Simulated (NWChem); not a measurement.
System: InH$_{4}$O$_{3}$Cl; SMILES of its parts O.[OH][In]([OH])[Cl]

Parts of the log:

```
             Northwest Computational Chemistry Package (NWChem) 7.3.0
             --------------------------------------------------------

 CS  symmetry detected

                             Geometry "geometry" -> ""
                             -------------------------

 Output coordinates in angstroms (scale by  1.889725989 to convert to a.u.)

  No.       Tag          Charge          X              Y              Z
 ---- ---------------- ---------- -------------- -------------- --------------
    1 In                  49.0000     0.18518412     0.05165773     0.00000000
    2 Cl                  17.0000    -0.27571574    -2.26678807     0.00000000
    3 O                    8.0000     0.59742193     1.13487408     1.67583400
    4 H                    1.0000     0.63262589     0.56854826     2.47007400
    5 O                    8.0000     0.59742193     1.13487408    -1.67583400
    6 H                    1.0000     0.63262589     0.56854826    -2.47007400
    7 O                    8.0000    -1.60553019     1.58419925     0.00000000
    8 H                    1.0000    -1.18330764     2.01774630    -0.78233500
    9 H                    1.0000    -1.18330764     2.01774630     0.78233500

 Effective nuclear repulsion energy (a.u.)     645.8544616540

      Symmetry information
      --------------------

 Group name             Cs
 Group number              2
 Group order               2
 No. of unique centers     6

                                 NWChem DFT Module
                                 -----------------

 Summary of "ao basis" -> "ao basis" (spherical)
 ------------------------------------------------------------------------------
       Tag                 Description            Shells   Functions and Types
 ---------------- ------------------------------  ------  ---------------------
 In                         def2-svp                10       26   4s4p2d
 Cl                         def2-svp                 8       18   4s3p1d
 O                          def2-svp                 6       14   3s2p1d
 H                          def2-svp                 3        5   2s1p

      Symmetry analysis of basis
      --------------------------

        a'         65
        a"         41

            General Information
            -------------------
          SCF calculation type: DFT
          Wavefunction type:  closed shell.
          No. of atoms     :     9
          No. of electrons :    66
           Alpha electrons :    33
            Beta electrons :    33
          Charge           :     0
          Spin multiplicity:     1
          Use of symmetry is: on ; symmetry adaption is: on
          Maximum number of iterations: 150
          AO basis - number of functions:   106
                     number of shells:    48
          Convergence on energy requested:  1.00D-06
          Convergence on density requested:  1.00D-05
          Convergence on gradient requested:  5.00D-04

              XC Information
              --------------
                         SCAN Method XC Functional
                  SCAN metaGGA Exchange Functional  1.000
                        SCAN Correlation Potential  1.000

             Grid Information
             ----------------
          Grid used for XC integration:  medium
          Radial quadrature: Mura-Knowles
          Angular quadrature: Lebedev.
          Tag              B.-S. Rad. Rad. Pts. Rad. Cut. Ang. Pts.
          ---              ---------- --------- --------- ---------
          In                  1.55      123           9.0       590
          Cl                  1.00       88          11.0       590
          O                   0.60       49          11.0       434
          H                   0.35       45          12.0       434
          Grid pruning is: on
          Number of quadrature shells:   399
          Spatial weights used:  Erf1

      Superposition of Atomic Density Guess
      -------------------------------------

 Sum of atomic energies:        -903.44439874

      Non-variational initial energy
      ------------------------------

 Total energy =    -875.195215
 1-e energy   =   -1977.184025
 2-e energy   =     752.657638
 HOMO         =      -0.439388
 LUMO         =      -0.097547

      Symmetry analysis of molecular orbitals - initial
      -------------------------------------------------

  Numbering of irreducible representations:

     1 a'          2 a"

  Orbital symmetries:

     1 a'          2 a'          3 a'          4 a"          5 a'
     6 a'          7 a"          8 a'          9 a'         10 a'
    11 a"         12 a'         13 a'         14 a'         15 a"
    16 a'         17 a"         18 a'         19 a"         20 a'
    21 a'         22 a"         23 a'         24 a"         25 a'
    26 a'         27 a'         28 a"         29 a'         30 a"
    31 a'         32 a'         33 a"         34 a'         35 a'
    36 a"         37 a'         38 a'         39 a'         40 a"
    41 a"         42 a'         43 a'

[...]

                         DFT ENERGY GRADIENTS

    atom               coordinates                        gradient
                 x          y          z           x          y          z
   1 In      0.349947   0.097619   0.000000    0.000506  -0.006045   0.000000
   2 Cl     -0.521027  -4.283608   0.000000   -0.001039  -0.005218   0.000000
   3 O       1.128964   2.144601   3.166867    0.001951   0.010204  -0.000780
   4 H       1.195490   1.074400   4.667763   -0.000265  -0.005451   0.006750
   5 O       1.128964   2.144601  -3.166867    0.001951   0.010204   0.000780
   6 H       1.195490   1.074400  -4.667763   -0.000265  -0.005451  -0.006750
   7 O      -3.034012   2.993703   0.000000   -0.011318  -0.004822   0.000000
   8 H      -2.236127   3.812988  -1.478399    0.004240   0.003289  -0.006903
   9 H      -2.236127   3.812988   1.478399    0.004240   0.003289   0.006903
```

Level: SCAN/def2-SVP with def2 effective core potentials on In. All runs use the structure optimised with PBE-D3(BJ)/def2-SVP. Not confirmed as a minimum by frequencies. def2 effective core potentials on In; no spin-orbit coupling.

Problem. Write an input that gives this output.

Solution. One answer among several that fit: the input that was run:
```
start job
memory heap 200 mb stack 900 mb global 1100 mb
geometry units angstroms noautoz
  In     0.275163     0.014869     0.000000
  Cl    -0.492342     2.250614     0.000000
  O      0.828875    -1.003316     1.675834
  H      0.787851    -0.437382     2.470074
  O      0.828875    -1.003316    -1.675834
  H      0.787851    -0.437382    -2.470074
  O     -1.293970    -1.743870     0.000000
  H     -0.817445    -2.116910    -0.782335
  H     -0.817445    -2.116910     0.782335
end
basis spherical
  * library def2-svp
end
ecp
  In library def2-ecp
end
dft
  xc scan
  iterations 150
  mulliken
end
task dft gradient
```
